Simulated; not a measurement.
Reactions of FGe2H5O (`[F][GeH2][O][GeH3]`).

Computed with an electronic-structure code on PBE0-D4/def2-TZVP structures; ΔE is electronic, products minus reactants. CCSD(T)/CBS adds triple-zeta CCSD(T) − MP2 to the extrapolated MP2 energy (def2 sets, frozen cores). This one scheme is used for every species. DFT in def2-TZVPP. For Ge outer-core shells are correlated without core-valence functions, which leaves a few kJ/mol of doubt a bond. Scalar relativity is left out up to krypton. One conformer a species, not always the lowest.

```csv
reaction,r2SCAN-D4 (kJ/mol),MP2/CBS(def2) (kJ/mol),PBE0-D4 (kJ/mol)
`[F][GeH2][O][GeH3]` + H₂ → `[F][GeH3]` + `[OH][GeH3]`,39,46,30
`[F][GeH2][O][GeH3]` + `OBF` → `FB[O][GeH3]` + `[OH][GeH2][F]`,7,9,8
`[F][GeH2][O][GeH3]` + `O[Si](F)(Cl)Cl` → `F[Si](Cl)(Cl)[O][GeH3]` + `[OH][GeH2][F]`,-11,-12,-13
`[F][GeH2][O][GeH3]` + GeH₄ → `[F][GeH2][GeH3]` + `[OH][GeH3]`,27,33,19
`[F][GeH2][O][GeH3]` + acetic acid → `CC(=O)[O][GeH3]` + `[OH][GeH2][F]`,-1,0,0
`[F][GeH2][O][GeH3]` + `N[SiH2]S` → `N[SiH2][S][GeH3]` + `[OH][GeH2][F]`,-23,-24,-29
`[F][GeH2][O][GeH3]` + `OCS` → `OC[S][GeH3]` + `[OH][GeH2][F]`,-23,-20,-27
`[F][GeH2][O][GeH3]` + `CBS` → `CB[S][GeH3]` + `[OH][GeH2][F]`,-11,-12,-17
```

Problem. Give the CCSD(T)/CBS values in the same order. (Best estimate.)

Solution. The program gave: 40, 9, -12, 31, 0, -20, -17, -9 kJ/mol.

Largest T1 diagnostic: 0.015, for `CC(=O)O`.

Wall-clock times of runs on species here: PBE0-D4/def2-TZVP vibrational analysis (16 runs), 0.15 s to 6.4 min each. They ran on 2 to 4 threads of various AMD EPYC, Arm Neoverse and Intel Xeon processors (where recorded), plus one NVIDIA H100 GPU for one of the runs. Some shared hosts and GPUs; development build.
